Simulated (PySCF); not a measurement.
Spectrum to structure. Computed with PySCF 2.14.0, density-fitted response routines, TDDFT wB97X-D/def2-SVPD, vertical, gas phase, core orbitals frozen in the response. Geometries: PBE0-D3(BJ)/def2-SVP, one conformer each.

```csv
state,E (eV),f,"main configurations (H = HOMO, L = LUMO)"
S1,7.83,0.025,H→L (82%)
S2,8.01,0.021,H-1→L (80%)
S3,8.64,0.044,"H→L+1 (30%), H-1→L+1 (25%), H-2→L (20%)"
S4,8.72,0.056,"H→L+1 (40%), H-1→L+1 (19%), H-2→L (12%)"
S5,8.96,0.088,"H→L+2 (74%), H→L (8%)"
S6,9.29,0.0037,"H-3→L (59%), H→L+1 (8%)"
S7,9.34,0.028,"H-2→L (37%), H-1→L+1 (31%)"
S8,9.60,0.210,"H→L+3 (50%), H-1→L+2 (20%), H-2→L+2 (14%)"
S9,9.65,0.088,"H-1→L+2 (54%), H→L+3 (18%)"
S10,9.83,0.104,"H-2→L+2 (43%), H→L+3 (16%), H-3→L+1 (14%)"
```

**Question.** Which structure fits?
A. `O[SiH](O)CCl`
B. `C#C[SiH](O)O`
C. `C[SiH](O)O`

**Answer.** C. Its S1, at 7.83 eV, is the highest among the candidates; the nearest of the others has S1 at 6.87 eV. S1 is HOMO→LUMO (82%). Löwdin shares by element: HOMO hydrogen 24% or more, silicon 23%, oxygen 18% or more, carbon 15% (atoms not listed hold the other 20%); LUMO oxygen 35%, silicon 34%, hydrogen 10% or more (atoms not listed hold the other 20%). At the same level the other candidates give, for their lowest levels:
- `C#C[SiH](O)O`: 6.02 eV (f 0.000); 6.31 eV (f 0.001); 6.33 eV (f 0.000); 7.93 eV (f 0.001); 8.19 eV (f 0.093); T1 5.00 eV; HOMO -10.45, LUMO 1.22 eV
- `O[SiH](O)CCl`: 6.87 eV (f 0.011); 7.31 eV (f 0.004); 7.94 eV (f 0.012); 8.03 eV (f 0.003); 8.30 eV (f 0.004); T1 6.22 eV; HOMO -10.20, LUMO 1.52 eV

The values belong to the conformer `[CH3:1][SiH:2]([OH:3])[OH:4]`: H–O3–Si2–C1 -170°, H–O4–Si2–C1 164°.
Triplets come from the Tamm–Dancoff approximation.

Cost: 3 timed runs behind this (TDDFT wB97X-D/def2-SVPD; inputs of 9 to 10 atoms) needed 58 to 93 s of wall time each, on one thread (processor not recorded).
